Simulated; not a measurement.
Reactions of `[SiH3][CH2][AlH][S][SiH3]`.

Program: an electronic-structure code. Geometries: PBE0-D4/def2-TZVP. ΔE: electronic, gas phase. CCSD(T)/CBS is the MP2 limit (def2-TZVPP, def2-QZVPP) plus CCSD(T) − MP2 in def2-TZVPP, frozen cores. This one scheme is used for every species. For Ga outer-core shells are correlated without core-valence functions, which leaves a few kJ/mol of doubt a bond. Scalar relativity is left out up to krypton. One conformer a species, not always the lowest.

(1) Order these by ΔE at CCSD(T)/CBS, lowest first. (An estimate is asked.)
A. `[SiH3][CH2][AlH][S][SiH3]` + `NC(N)=O` → `NC(=O)N[SiH3]` + `[CH3][AlH][S][SiH3]`
B. `[SiH3][CH2][AlH][S][SiH3]` + H₂S → `[SiH3][S][AlH][SH]` + `C[SiH3]`
C. `[SiH3][CH2][AlH][S][SiH3]` + `[SH][GaH2]` → `[SiH3]C[S][GaH2]` + `[AlH2][S][SiH3]`
D. `[SiH3][CH2][AlH][S][SiH3]` + `[SH][GaH2]` → `[SiH3][GaH][SH]` + `[CH3][AlH][S][SiH3]`
E. `[SiH3][CH2][AlH][S][SiH3]` + CH₄ → `[CH3][AlH][S][SiH3]` + `C[SiH3]`
F. `[SiH3][CH2][AlH][S][SiH3]` + ethylene → `C=[CH][AlH][CH2][SiH3]` + `[SiH3]S`

Largest T1 diagnostic: 0.014, for `NC(=O)N[SiH3]`.

## Answers

(1) B (-24.2 kcal/mol), A (-10.3 kcal/mol), D (-3.2 kcal/mol), E (+4.3 kcal/mol), C (+18.4 kcal/mol), F (+29.4 kcal/mol).

Wall times of runs on species here (3 to 14 atoms): PBE0-D4/def2-TZVPP single point (15 runs), 0.25 to 7.5 s each; PBE0-D4/def2-TZVP vibrational analysis (11 runs), 1.7 s to 5.4 min each. They ran on 2 to 4 threads of various AMD EPYC, Arm Neoverse and Intel Xeon processors (where recorded). Some hosts were shared, so the times are rough. The program was a development build.
